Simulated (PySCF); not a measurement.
Job file and geometry (Å, from GFN2-xTB) of an NMR shielding run on `C[SiH2]N([SiH2]N)[SiH2]O[SiH3]`, CH14N2OSi4, GIAO PBE0/pcSseg-1 NMR shielding, non-relativistic, gas phase (PySCF 2.14.0, density-fitted response routines); density fitting, a coarse starting grid and PySCF grid level 2 are the driver's defaults:

```
$ OMP_NUM_THREADS=1 python probes_run.py task.json out

{"job": {"kind": "nmr", "xc": "PBE0", "basis": "pcSseg-1"}, "charge": 0, "multiplicity": 1}
C     -3.227096    -0.896878    -0.888833
Si    -1.600401    -1.746242    -0.418847
N     -0.321001    -0.585530    -0.193634
Si    -0.419127     0.596330     1.090311
N     -0.221028     2.146129     0.370177
Si     1.017477    -0.608102    -1.282449
O      2.130773     0.477065    -0.814780
Si     3.442877     0.905452     0.020581
H     -3.521824    -0.172364    -0.136454
H     -3.138131    -0.369641    -1.834251
H     -4.030057    -1.621060    -0.986307
H     -1.754056    -2.500080     0.833568
H     -1.171668    -2.646617    -1.494535
H      0.562137     0.216585     2.121661
H     -1.767805     0.586441     1.655153
H      0.505755     2.217035    -0.324368
H     -0.196313     2.951662     0.973762
H      0.654927    -0.132228    -2.617092
H      1.644296    -1.928453    -1.271527
H      3.344762     0.446750     1.405778
H      4.605679     0.316447    -0.643377
H      3.449415     2.366684    -0.068817
```

Q: Write the output of this run.

A: 
```
coarse grid: 19472 points
cycle   1  E = -1388.3557285710  dE =  6.414e-01  |g| = 9.651e-01  |ddm| = 4.247e+00
cycle   2  E = -1388.1191475688  dE =  2.366e-01  |g| = 1.447e+00  |ddm| = 1.886e+00
cycle   3  E = -1388.5286263219  dE = -4.095e-01  |g| = 1.265e-01  |ddm| = 1.306e+00
cycle   4  E = -1388.5313118857  dE = -2.686e-03  |g| = 5.532e-02  |ddm| = 1.382e-01
cycle   5  E = -1388.5319412497  dE = -6.294e-04  |g| = 1.286e-02  |ddm| = 5.407e-02
cycle   6  E = -1388.5319740192  dE = -3.277e-05  |g| = 3.813e-03  |ddm| = 1.595e-02
cycle   7  E = -1388.5319771902  dE = -3.171e-06  |g| = 9.011e-04  |ddm| = 3.748e-03
final grid: 167312 points
cycle   8  E = -1388.5805412178  dE = -1.970e-05  |g| = 1.010e-02  |ddm| = 2.246e-02
cycle   9  E = -1388.5805195357  dE =  2.168e-05  |g| = 1.455e-02  |ddm| = 1.833e-02
cycle  10  E = -1388.5805615734  dE = -4.204e-05  |g| = 1.103e-03  |ddm| = 1.111e-02
cycle  11  E = -1388.5805618068  dE = -2.334e-07  |g| = 2.606e-04  |ddm| = 9.471e-04
cycle  12  E = -1388.5805618201  dE = -1.334e-08  |g| = 6.767e-05  |ddm| = 2.576e-04
cycle  13  E = -1388.5805618209  dE = -7.867e-10  |g| = 2.874e-05  |ddm| = 8.273e-05
converged SCF energy = -1388.5805618209

GIAO shielding tensors (ppm)
atom      isotropic    diamagn.    paramagn.     s11        s22        s33       span
  0 C      189.639     253.925     -64.287    176.465    192.945    199.506     23.041
  1 Si     390.044     881.726    -491.683    333.721    410.182    426.228     92.507
  2 N      240.183     338.192     -98.009    224.435    237.306    258.808     34.373
  3 Si     382.161     883.910    -501.748    352.643    371.861    421.980     69.337
  4 N      244.523     321.302     -76.780    211.444    243.669    278.454     67.009
  5 Si     384.388     882.837    -498.449    363.594    381.189    408.381     44.787
  6 O      304.682     401.312     -96.630    237.720    306.562    369.764    132.044
  7 Si     392.000     880.229    -488.229    353.669    358.509    463.822    110.154
  8 H       30.854      32.117      -1.264     25.858     30.217     36.485     10.627
  9 H       31.355      31.578      -0.223     27.064     29.342     37.658     10.594
 10 H       31.888      27.275       4.613     27.450     27.936     40.277     12.827
 11 H       26.889      30.201      -3.312     22.429     25.654     32.583     10.153
 12 H       27.014      30.191      -3.177     22.909     26.445     31.687      8.779
 13 H       26.142      33.141      -6.999     23.594     23.817     31.015      7.421
 14 H       26.712      32.520      -5.807     23.130     25.720     31.287      8.157
 15 H       30.787      35.803      -5.016     22.632     29.467     40.262     17.631
 16 H       31.510      31.608      -0.098     24.759     25.980     43.791     19.032
 17 H       26.552      31.577      -5.025     22.534     25.347     31.776      9.243
 18 H       26.494      31.318      -4.825     22.323     25.447     31.711      9.388
 19 H       26.549      30.545      -3.996     22.927     25.788     30.933      8.006
 20 H       26.532      28.122      -1.589     22.896     24.666     32.035      9.139
 21 H       26.642      29.292      -2.650     23.082     25.209     31.633      8.551
```

Q: Turn these shieldings into chemical shifts. δ = σ(ref) − σ, references computed at the same level: TMS for ¹³C (186.93 ppm), ²⁹Si (349.16 ppm), ¹H (31.72 ppm); ¹⁵N (267.73 ppm) against NH3; ¹⁷O (336.08 ppm) vs H2O.

A: Averaging equivalent atoms: C 0: -2.7; Si 3: -33.0; Si 5: -35.2; Si 1: -40.9; Si 7: -42.8; N 2: 27.5; N 4: 23.2; O 6: 31.4; H 13/14: 5.29; H 17/18: 5.19; H 19/20/21: 5.14; H 11/12: 4.77; H 15/16: 0.57; H 8/9/10: 0.35 ppm. Experimental scales use liquid or dissolved standards, which lie at an offset from isolated NH3 (liquid NH3: subtract about 20 ppm) and H2O (liquid H2O: subtract about 36 ppm).

Size and cost of the density-fitted run: 234 basis functions, 37 s wall time on 1 thread of an Intel Xeon 6975P-C, shared host; peak memory 0.99 GiB.
